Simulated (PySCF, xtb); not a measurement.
(Z)-1,3,3-trifluoroprop-1-ene (C₃H₃F₃), SMILES FC(/C=C\F)F. One conformer was computed; it need not be the lowest.

Harmonic wavenumbers (cm⁻¹) from GFN2-xTB in xtb 6.7.1 at its own minimum, in rising order: 39, 177, 235, 405, 506, 527, 656, 803, 865, 975, 1011, 1072, 1105, 1188, 1251, 1251, 1321, 1719, 2908, 3086, 3128.

Question: What does PBE-D3(BJ)/def2-SVP run with PySCF 2.14.0 give at its own minimum? (The exact figures need the calculation; the answer reports its results.)

Answer: 54, 179, 241, 424, 547, 548, 684, 769, 908, 981, 1059, 1097, 1125, 1212, 1302, 1325, 1402, 1706, 3002, 3123, 3150. Paired by order, the mean absolute difference is 34 cm⁻¹ and the zero-point energies are 34.6 and 35.5 kcal/mol.
